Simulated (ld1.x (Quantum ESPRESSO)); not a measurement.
# Logarithmic derivatives: palladium (Pd), TM

palladium (Pd), norm-conserving Troullier–Martins (Kleinman–Bylander form), made with ld1.x (Quantum ESPRESSO) 7.5 (PBE, scalar-relativistic). Core [Ar] 3d10, reference 4s2 4p6 4d9.75 5s0 5p0 (charge +0.25). Waves: 4s (bound): rc 1.65 bohr; 4d (bound): rc 1.45 bohr; 4p (bound): rc 1.60 bohr. Local part: the p channel. Core correction: Bessel-smoothed model core, default radius (core density twice the valence density).

The phase is arctan(r·u′/u) with u = r·R(r), unwrapped; energies in Ry, scanned from -8 to 5 Ry. A pole is an energy at which the radial function vanishes at the test radius. The pseudo phase is shifted by a multiple of π to meet the all-electron one at the reference energy, and phase errors are pseudo minus all-electron; the curves can meet again beyond the range given. Levels narrower than the energy grid can be missing from the lists of poles.

Question: For each channel, where are the poles, and over which energies does the pseudopotential scatter like the atom?

Answer:

| channel | radius (bohr) | reference energy (Ry) | poles, all-electron | poles, pseudo | unbroken range about the reference energy with phases within 0.05 rad | phase error 1 Ry above the reference energy (rad) |
| --- | --- | --- | --- | --- | --- | --- |
| s | 1.80 | -6.46 | -6.12 | -6.12 | below -1.5 | -0.003 |
| p | 1.80 | -3.95 | -3.34 | -3.35 | below 1.0 | -0.003 |
| d | 1.80 | -0.47 | 1.05 | 1.02 | below 4.2 | -0.003 |

Phases in the p channel:

```csv
E (Ry),all-electron,pseudo
-8.00,1.333,1.332
-7.76,1.326,1.325
-7.52,1.319,1.317
-7.28,1.310,1.309
-7.04,1.300,1.299
-6.80,1.289,1.287
-6.56,1.276,1.274
-6.32,1.260,1.258
-6.08,1.240,1.238
-5.84,1.215,1.212
-5.60,1.181,1.178
-5.36,1.133,1.130
-5.12,1.060,1.055
-4.88,0.930,0.924
-4.64,0.655,0.646
-4.40,-0.029,-0.039
-4.16,-0.893,-0.895
-3.92,-1.284,-1.284
-3.68,-1.453,-1.454
-3.44,-1.544,-1.546
-3.20,-1.602,-1.604
-2.96,-1.643,-1.645
-2.72,-1.674,-1.677
-2.48,-1.699,-1.703
-2.24,-1.720,-1.725
-2.00,-1.740,-1.745
-1.76,-1.757,-1.764
-1.52,-1.774,-1.781
-1.28,-1.790,-1.799
-1.04,-1.806,-1.817
-0.80,-1.823,-1.835
-0.56,-1.840,-1.854
-0.32,-1.858,-1.875
-0.08,-1.877,-1.897
0.16,-1.898,-1.922
0.40,-1.920,-1.950
0.64,-1.945,-1.981
0.88,-1.974,-2.018
1.12,-2.006,-2.061
1.36,-2.043,-2.113
1.60,-2.087,-2.176
1.84,-2.139,-2.255
2.08,-2.202,-2.354
2.32,-2.279,-2.483
2.56,-2.375,-2.648
2.80,-2.496,-2.857
3.04,-2.647,-3.104
3.28,-2.833,-3.366
3.52,-3.050,-3.612
3.76,-3.284,-3.818
4.00,-3.511,-3.981
4.24,-3.712,-4.107
4.48,-3.878,-4.205
4.72,-4.011,-4.282
4.96,-4.117,-4.344
```

Run time: the run behind this took 2.1 s of wall time on one thread (processor not recorded).
